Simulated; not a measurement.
Calculated with an electronic-structure code (gas phase, PBE0-D4/def2-TZVP geometries, no zero-point term in ΔE). CCSD(T)/CBS is the MP2 limit (def2-TZVPP, def2-QZVPP) plus CCSD(T) − MP2 in def2-TZVPP, frozen cores. Functionals use def2-TZVPP. B3LYP here is the variant with VWN-RPA as its local correlation; programs differ in this. def2 core potentials past Kr. For Ge, In, Se outer-core shells are correlated without core-valence functions, which leaves a few kJ/mol of doubt a bond. Scalar relativity is left out up to krypton. Each species was taken in one conformer, which may not be the lowest.

`[CH3][In]([F])[GeH3]` + `[CH3][GeH]([F])[SeH]` → `[CH3][In]([F])[SeH]` + `[CH3][GeH]([F])[GeH3]`  (redistribution)

`[CH3][In]([F])[GeH3]`:

```xyz
10

C    -1.907    0.882    0.775
In    0.103    0.539    0.132
F     1.140    2.199    0.386
Ge    1.623   -1.318   -0.846
H    -2.154    1.929    0.595
H    -1.976    0.685    1.847
H    -2.612    0.236    0.252
H     3.031   -0.787   -1.152
H     1.739   -2.484    0.153
H     1.012   -1.880   -2.143
```

`[CH3][GeH]([F])[SeH]`:

Cartesian coordinates in Å:
```
C 0.476 0.861 -0.738
Ge -0.681 -0.048 0.519
F -2.015 -0.655 -0.430
Se 0.362 -1.847 1.594
H 1.331 1.292 -0.216
H 0.832 0.151 -1.485
H -0.083 1.652 -1.238
H -1.318 0.821 1.613
H 1.097 -2.226 0.380
```

`[CH3][In]([F])[SeH]`:

```xyz
8

C    -1.253    0.829    0.586
In    0.343   -0.307   -0.247
F    -0.142   -1.505   -1.723
Se    2.786   -0.540    0.162
H    -0.927    1.357    1.479
H    -1.597    1.544   -0.162
H    -2.070    0.150    0.830
H     2.859   -1.528   -0.925
```

`[CH3][GeH]([F])[GeH3]`:

Z-matrix (Å, degrees):
```
C
Ge 1 1.943
H 1 1.090 2 110.1
H 1 1.092 2 110.2 3 -120.1
H 1 1.091 2 109.7 3 120.0
F 2 1.755 1 105.7 3 -61.6
Ge 2 2.427 1 114.7 3 54.4
H 2 1.543 1 111.8 3 -175.1
H 7 1.535 2 110.6 1 -176.1
H 7 1.536 2 109.8 1 -55.3
H 7 1.539 2 109.5 1 63.9
```

Problem. Is it downhill or uphill in electronic energy at CCSD(T)/CBS, and by how much? (Estimate.)

Solution. Computed: Downhill: ΔE = -19.1 kJ/mol.

Problem. What do these levels give: r2SCAN-D4, B3LYP-D4, ωB97M-V, B2PLYP, B3LYP, MP2/CBS(def2)? (Best estimate.)

Solution. The program gave: r2SCAN-D4 -18.1, B3LYP-D4 -17.5, ωB97M-V -16.8, B2PLYP -18.3, B3LYP -17.8, MP2/CBS(def2) -17.7 kJ/mol.

Largest T1 diagnostic among the species: 0.014.

In def2-TZVPP, CCSD(T) changes the Hartree–Fock value by +3.7 kJ/mol (the triples alone add +0.0 kJ/mol) and MP2 changes it by +5.1 kJ/mol.

Wall times of runs on species here (8 to 11 atoms): PBE0-D4/def2-TZVPP single point (4 runs), 3.3 to 6 s each on 2 to 4 threads; B3LYP-D4/def2-TZVPP single point (4 runs), 4.9 to 8.5 s each on 2 to 4 threads; B97M-V/def2-TZVPP single point (3 runs), 9 to 12 s each on 4 threads; MP2/def2-QZVPP single point (4 runs), 4.1 to 30 s each on 2 to 4 threads, plus one NVIDIA H100 GPU for one of the runs; PBE0-D4/def2-TZVP relaxation (4 runs), 6.5 to 42 s each on 2 to 4 threads, plus one NVIDIA H100 GPU for one of the runs; CCSD(T)/def2-TZVPP single point (4 runs), 4.4 s to 4.6 min each on 2 to 4 threads, plus one NVIDIA H100 GPU for one of the runs. They ran on AMD EPYC 7R13 or Arm Neoverse V1 (where recorded). Some hosts and some GPUs were shared, so the times are rough. The program was a development build.
